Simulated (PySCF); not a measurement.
Here is a job for PySCF.
```python
from pyscf import gto, scf, dft, solvent

mol = gto.M(
    atom='''
Sb   -0.389371    0.262694    0.385764
H    -1.479312   -0.569596   -0.647876
H    -0.309289    1.456184   -0.846413
O     1.190996   -0.715131   -0.278058
C     1.329245   -0.929487   -1.650521
H     1.384165    0.013348   -2.203590
H     2.259466   -1.480911   -1.795006
H     0.499440   -1.518467   -2.053464
''',
    basis='def2-svp',
    ecp={'Sb': 'def2-svp'},
    charge=0,
    spin=0,
    verbose=4,
)

mf = dft.RKS(mol)
mf.xc = 'pbe0'
mf = mf.PCM()
mf.with_solvent.method = 'COSMO'
mf.with_solvent.eps = 7.4257
mf.kernel()
```

**Question.** Estimate the dipole moment that PBE0/def2-SVP, COSMO(tetrahydrofuran) run with PySCF returns for this input.

**Answer.** 1.63 D

**Question.** What Mulliken (on the basis functions themselves) charges in atom order does PBE0/def2-SVP, COSMO(tetrahydrofuran) give?

**Answer.** Sb1 0.55, H2 -0.09, H3 -0.09, O4 -0.61, C5 0.13, H6 0.03, H7 0.04, H8 0.03

**Question.** Estimate the total energy that PBE0/def2-SVP, COSMO(tetrahydrofuran) returns for this input.

**Answer.** -356.3396 Eh

**Question.** Estimate the HOMO energy that PBE0/def2-SVP, COSMO(tetrahydrofuran) returns for this input.

**Answer.** -7.50 eV

**Question.** Give the HOMO-LUMO gap at the level PBE0/def2-SVP, COSMO(tetrahydrofuran).

**Answer.** 6.79 eV

**Question.** Give the number of basis functions at the level PBE0/def2-SVP, COSMO(tetrahydrofuran).

**Answer.** 79
